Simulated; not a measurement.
Question: Charge is removed step by step from the 6d down level of Rg, starting from [Rn] 5f14 6d(up 5, down 5) 7s1. Code: a radial shooting solver on a logarithmic mesh with Libxc functionals. Model: scalar-relativistic Kohn-Sham, r2SCAN, spin-polarised, spherical densities, finite nucleus; open shells are filled with parallel spins first (spin-orbit coupling, left out, can overturn this in heavy ions); meta-GGA in the generalised Kohn-Sham scheme; Fermi nuclear charge, rms radius 6.05 fm (estimated from 0.836 A^(1/3) + 0.57 fm). At the starting occupation the eigenvalue is -6.250 eV. Estimate the energy to remove one whole electron from this level, the eigenvalue at the end, and how far E(n) bends from a straight line.

Answer: Delta-SCF 10.866 eV; final eigenvalue -15.693 eV; the deviation from the straight line is -1.181 eV at 0.5 electron removed, the largest on the grid computed. Slater's transition state (half an electron removed) gives 10.813 eV. Integrating minus the eigenvalue over the occupation (Janak's theorem) gives 10.866 eV. In this scalar-relativistic scheme the density is built from large components alone, so the theorem holds only approximately. The mean slope of the eigenvalue, de/dn, is 9.44 eV per electron.

Timing: 11 timed runs behind this took 0.34 to 0.37 s of wall time each (median 0.34 s), on one thread (processor not recorded).
